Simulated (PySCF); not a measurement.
# How methods differ on the ionisation energy of Md⁷⁵⁺

Md⁷⁵⁺ [Ar] 3d8 [3d3/2^4 3d5/2^4, M_J = 4] → Md⁷⁶⁺ [Ar] 3d7 [3d3/2^4 3d5/2^3, M_J = 9/2], as a difference of total energies. Calculation: PySCF 2.14, in an even-tempered Gaussian basis (15 s from 29 bohr⁻², ratio 2.8; 13 p from 38 bohr⁻², ratio 2.8; 8 d from 38 bohr⁻², ratio 2.8; 3 f from 130 bohr⁻², ratio 3); the two-component X2C-1e Hamiltonian. Correlated levels: [Ne] frozen; the 70 highest virtual spinors dropped. "Screened" scales the spin-orbit matrix elements by Boettger's factors to mimic the two-electron term; Breit and QED terms are absent.

| method | ionisation energy (eV) |
| --- | --- |
| GHF (spin-free) | 9936.5 |
| GMP2 (spin-free) | 9937.8 |
| GHF (screened spin-orbit) | 9817.1 |
| GMP2 (screened spin-orbit) | 9818.3 |

Breit and QED terms and the two-electron picture change are absent.

The spin-free rows relax to the high-spin LS determinant and lack the spin-orbit shift.

The labels give the starting determinants; with spin-orbit coupling the two ends relaxed to ⟨J²⟩ = 20.00, ⟨L²⟩ = 13.65, ⟨S²⟩ = 1.92 and ⟨J²⟩ = 24.75, ⟨L²⟩ = 16.90, ⟨S²⟩ = 2.56.

For comparison: 9810 ± 100 eV (theoretical estimate listed by NIST; NIST Atomic Spectra Database, ionization energies).
